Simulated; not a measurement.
Reactions of `F[SiH]([SiH3])[SiH2]Cl`.

Gas-phase electronic energies from the program, PBE0-D4/def2-TZVP geometries. CBS: MP2 limit from def2 TZ/QZ plus the TZ coupled-cluster correction, frozen cores. This one scheme is used for every species. DFT in def2-TZVPP. def2 core potentials past Kr. For Se, Sn outer-core shells are correlated without core-valence functions, which leaves a few kJ/mol of doubt a bond. Scalar relativity is left out up to krypton. One conformer a species, not always the lowest.

```tsv
reaction	CCSD(T)/CBS(def2) (kcal/mol)
`F[SiH]([SiH3])[SiH2]Cl` + `C=C=N` → `C=C=N[SiH2]Cl` + `F[SiH2][SiH3]`	-17.9
`F[SiH]([SiH3])[SiH2]Cl` + `C=CCN` → `C=CCN[SiH2]Cl` + `F[SiH2][SiH3]`	-18.8
`F[SiH]([SiH3])[SiH2]Cl` + `BBN` → `BB(N)[SiH3]` + `F[SiH2][SiH2]Cl`	?
`F[SiH]([SiH3])[SiH2]Cl` + `N[SiH2]F` → `F[SiH2]N[SiH2]Cl` + `F[SiH2][SiH3]`	?
`F[SiH]([SiH3])[SiH2]Cl` + `CCS` → `CCS[SiH3]` + `F[SiH2][SiH2]Cl`	-13.1
`F[SiH]([SiH3])[SiH2]Cl` + `CC(C)O[SiH3]` → `F[SiH]([SiH3])[SiH3]` + `CC(C)O[SiH2]Cl`	-5.7
`F[SiH]([SiH3])[SiH2]Cl` + `[OH][Sn][F]` → `[F][Sn][O][SiH3]` + `F[SiH2][SiH2]Cl`	-26.7
`F[SiH]([SiH3])[SiH2]Cl` + `BBO` → `OBB[SiH3]` + `F[SiH2][SiH2]Cl`	1.9
`F[SiH]([SiH3])[SiH2]Cl` + `NC(Cl)=[Se]` → `[SiH3]NC(Cl)=[Se]` + `F[SiH2][SiH2]Cl`	-11.6
`F[SiH]([SiH3])[SiH2]Cl` + H–F → `F[SiH](F)[SiH3]` + `[SiH3]Cl`	?
```

Problem. Fill in the missing values. (Best estimate.)

Solution. The program gave: `F[SiH]([SiH3])[SiH2]Cl` + `BBN` → `BB(N)[SiH3]` + `F[SiH2][SiH2]Cl`: +2.2 kcal/mol; `F[SiH]([SiH3])[SiH2]Cl` + `N[SiH2]F` → `F[SiH2]N[SiH2]Cl` + `F[SiH2][SiH3]`: -17.0 kcal/mol; `F[SiH]([SiH3])[SiH2]Cl` + H–F → `F[SiH](F)[SiH3]` + `[SiH3]Cl`: -35.5 kcal/mol.

Largest T1 diagnostic: 0.018, for `[OH][Sn][F]`.

Wall times of runs on species here (2 to 15 atoms): PBE0-D4/def2-TZVPP single point (25 runs), 0.15 to 17 s each on 2 to 4 threads, plus one NVIDIA H100 GPU for 2 of the runs; PBE0-D4/def2-TZVP vibrational analysis (19 runs), 1.2 s to 6.6 min each on 2 to 4 threads. They ran on various AMD EPYC, Arm Neoverse and Intel Xeon processors (where recorded). Some hosts and some GPUs were shared with other jobs. The program was a development build.
